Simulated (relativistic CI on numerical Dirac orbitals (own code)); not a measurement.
Computed by Dirac-Coulomb-Breit CI, separate exchange-only KLI orbitals for each configuration, model QED (radiative potential, 1s self-energy scaled to tabulated hydrogen-like ionisation energies up to Z = 110 and extrapolated), unscaled Slater integrals (own radial code, finite nucleus).

CI space (outside the closed core [Ar] 3d10): 4s2 4p6 4d10 4f3, 4s2 4p6 4d9 4f4, 4s2 4p6 4d10 4f2 5s, 4s2 4p5 4d10 4f4, 4s2 4p6 4d10 4f2 5p, 4s2 4p6 4d10 4f 5s2, 4s2 4p4 4d10 4f5, 4s 4p6 4d10 4f4, 4s2 4p6 4d9 4f3 5s, 4s2 4p6 4d10 4f 5s 5p, 4s2 4p6 4d10 4f2 5d, 4s2 4p6 4d9 4f2 5s2, 4s2 4p6 4d9 4f3 5p, 4s2 4p6 4d10 4f 5s 5d, 4s2 4p6 4d10 4f 5p2, 4s2 4p6 4d10 4f2 5f, 4s2 4p6 4d10 4f2 5g, 4p6 4d10 4f5, 4s2 4p6 4d10 4f 5p 5d, 4s2 4p5 4d10 4f3 5s, 4s2 4p6 4d10 4f2 6s, 4s2 4p5 4d10 4f2 5s2, 4s2 4p6 4d10 4f 5d2, 4s2 4p6 4d10 4f2 6p, 4s2 4p6 4d10 4f2 6d, 4s2 4p6 4d10 4f2 6g, 4s 4p6 4d10 4f2 5s2, 4s2 4p6 4d10 4f2 7s, 4p6 4d10 4f4 5s. Levels of other configurations are missing.

At this charge energies of transitions that change n are usually good to better than 1 %, and those within a shell (Δn = 0) to a few per cent.

Outline of the computed level scheme of Rg LXIII. Lowest level of each configuration: 4s2 4p6 4d10 4f3 4I°_9/2 at 0.000 eV; 4s2 4p6 4d9 4f4 4H_9/2 at 398.054 eV.

Some strong electric-dipole decays among the lowest 45 levels: 4s2 4p6 4d9 4f4 4H_9/2 → 4s2 4p6 4d10 4f3 4I°_9/2 (9.1e+09 s⁻¹); 4s2 4p6 4d9 4f4 4G_5/2 → 4s2 4p6 4d10 4f3 2D°_3/2 (5.7e+09 s⁻¹); 4s2 4p6 4d9 4f4 4H_7/2 → 4s2 4p6 4d10 4f3 2F°_5/2 (4.4e+09 s⁻¹); 4s2 4p6 4d9 4f4 4I_11/2 → 4s2 4p6 4d10 4f3 4I°_9/2 (3.4e+09 s⁻¹).

LS names give the leading component of a level, which can be under half, so a name can repeat, a term be missing and a line seem to break the LS rules.

Timing: the calculation behind this took 27 s of wall time on one thread (processor not recorded).
